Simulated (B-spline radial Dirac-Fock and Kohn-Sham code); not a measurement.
**Scattering functions of Lr¹⁷⁺**

System: lawrencium as Lr¹⁷⁺ in the configuration [Xe] 4f14 5d10 5f6 6s2.

Method: configuration-average Dirac-Fock orbitals. Computed with a radial finite-basis atomic code. f₀ is the Fourier transform of the spherical electron density, S the Waller-Hartree incoherent function, and s = sin θ/λ.

```
s (Å⁻¹)      f₀       S
      0  86.000   0.000
   0.05  85.669   0.309
    0.1  84.693   1.198
   0.15  83.120   2.562
    0.2  81.024   4.258
   0.25  78.499   6.140
    0.3  75.649   8.082
   0.35  72.583  10.004
    0.4  69.402  11.864
   0.45  66.199  13.658
    0.5  63.048  15.397
    0.6  57.125  18.768
    0.7  51.908  22.032
    0.8  47.457  25.156
    0.9  43.703  28.107
      1  40.519  30.890
    1.1  37.770  33.523
    1.2  35.341  36.007
    1.4  31.122  40.463
    1.6  27.465  44.183
    1.8  24.252  47.291
      2  21.491  49.987
    2.5  16.600  55.760
      3  13.916  60.670
    3.5  12.208  64.721
      4  10.736  67.884
      5   8.068  72.268
      6   6.229  75.238
```

f₀ starts at the number of electrons, 86, and has fallen to half at s ≈ 0.92 Å⁻¹. The sum of ⟨r²⟩ over the electrons is 18.03 bohr².
